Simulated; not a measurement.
Reactions of CH7ClSiSn (`[SiH3][CH2][SnH2][Cl]`).

Isolated molecules relaxed with PBE0-D4/def2-TZVP; ΔE leaves out vibrations. CBS: MP2 limit from def2 TZ/QZ plus the TZ coupled-cluster correction, frozen cores. This one scheme is used for every species. Double bonds are as drawn, so ΔE can hold a change between cis and trans. DFT in def2-TZVPP. def2 core potentials past Kr. For Ga, I, Mo, Se, Sn outer-core shells are correlated without core-valence functions, which leaves a few kJ/mol of doubt a bond. Scalar relativity is left out up to krypton. Each species was taken in one conformer, which may not be the lowest.

```csv
reaction,r2SCAN-D4 (eV),PBE-D4 (eV),CCSD(T)/CBS(def2) (eV)
`[SiH3][CH2][SnH2][Cl]` + `C=O` → `[Cl][SnH3]` + `O=CC[SiH3]`,-0.02,0.00,0.15
`[SiH3][CH2][SnH2][Cl]` + `[NH2][Mo]([F])(=[S])=[S]` → `[NH2][SnH2][CH2][SiH3]` + `[F][Mo](=[S])(=[S])[Cl]`,0.64,0.61,0.61
`[SiH3][CH2][SnH2][Cl]` + `[OH][GaH][SH]` → `[SiH3][GaH][SH]` + `O[CH2][SnH2][Cl]`,1.62,1.43,1.70
`[SiH3][CH2][SnH2][Cl]` + `O[SiH](F)I` → `[Cl][SnH2][I]` + `O[SiH](F)C[SiH3]`,-0.44,-0.40,-0.41
`[SiH3][CH2][SnH2][Cl]` + `C[Se][AlH][F]` → `C[Se][SnH2][Cl]` + `[F][AlH][CH2][SiH3]`,0.13,0.12,0.18
`[SiH3][CH2][SnH2][Cl]` + `BCS` → `BCSC[SiH3]` + `[Cl][SnH3]`,0.40,0.37,0.49
`[SiH3][CH2][SnH2][Cl]` + `CC(O)O` → `CC(O)O[SiH3]` + `[CH3][SnH2][Cl]`,-0.78,-0.67,-0.75
`[SiH3][CH2][SnH2][Cl]` + `OCN[SiH2]F` → `O[CH2][SnH2][Cl]` + `F[SiH2]NC[SiH3]`,0.88,0.81,0.90
`[SiH3][CH2][SnH2][Cl]` + H₂S → `[SH][SnH2][Cl]` + `C[SiH3]`,-0.78,-0.76,-0.68
`[SiH3][CH2][SnH2][Cl]` + `C/C=C/O` → `C/C=C(\O)[SiH3]` + `[CH3][SnH2][Cl]`,0.07,0.06,0.10
```

Largest T1 diagnostic: 0.024, for `[NH2][Mo]([F])(=[S])=[S]`.

Wall-clock times of runs on species here (3 to 14 atoms): PBE-D4/def2-TZVPP single point (28 runs), 0.2 to 4.1 s each; r2SCAN-D4/def2-TZVPP single point (28 runs), 0.45 to 7.5 s each; PBE0-D4/def2-TZVP relaxation (28 runs), 0.6 s to 3.1 min each; CCSD(T)/def2-TZVPP single point (28 runs), 0.3 s to 11 min each. They ran on 2 to 4 threads of various AMD EPYC, Arm Neoverse and Intel Xeon processors (where recorded). Some hosts were shared, and the program was a development build.
